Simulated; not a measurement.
The numbers below are computed, except where a source is named.
Eu I, 63 electrons, occupied as [Kr] 4d10 4f7 5s2 5p5.5 6s2 5d0.5 (fractional occupations, a model configuration). Level of theory: Dirac Kohn-Sham, PBE, spin-unpolarised, spherical densities, finite nucleus; open shells fill j = l - 1/2 first; Fermi nuclear charge, rms radius 5.1115 fm (a radial shooting solver on a logarithmic mesh with Libxc functionals).

Normalised radial functions P(r) = r R(r) (large component), r in bohr:

r           5s1/2   4f5/2    5d5/2
0.003201   0.0989  0.0000   0.0000
0.005091   0.1296  0.0000   0.0001
0.008097   0.1536  0.0000   0.0004
0.01288    0.1492  0.0001   0.0016
0.02048    0.0825  0.0004   0.0055
0.03257   -0.0662  0.0020   0.0170
0.05181   -0.2279  0.0095   0.0460
0.0824    -0.1864  0.0396   0.1002
0.131      0.1764  0.1382   0.1512
0.2084     0.3354  0.3772   0.0986
0.3315    -0.2564  0.7501  -0.1118
0.5272    -0.4487  1.0206  -0.2342
0.8384     0.5401  0.9251   0.0168
1.333      0.9904  0.5929   0.4175
2.121      0.4488  0.2787   0.5801
3.373      0.0634  0.0973   0.4715
5.364      0.0020  0.0243   0.2595
8.532      0.0000  0.0033   0.0815
13.57      0.0000  0.0002   0.0111

5s1/2: eigenvalue -45.765 eV, 4 radial nodes at r = 0.0272, 0.108, 0.282, 0.671 bohr, <r> = 1.38 bohr, 90 % of the charge inside 1.99 bohr. 4f5/2: eigenvalue -4.190 eV, 0 radial nodes, <r> = 0.956 bohr, 90 % of the charge inside 1.68 bohr. 5d5/2 (empty): eigenvalue -1.975 eV, 2 radial nodes at r = 0.266, 0.822 bohr, <r> = 3.16 bohr, 90 % of the charge inside 5.26 bohr.

Timing: the calculation behind this took 0.23 s of wall time on one thread (processor not recorded).
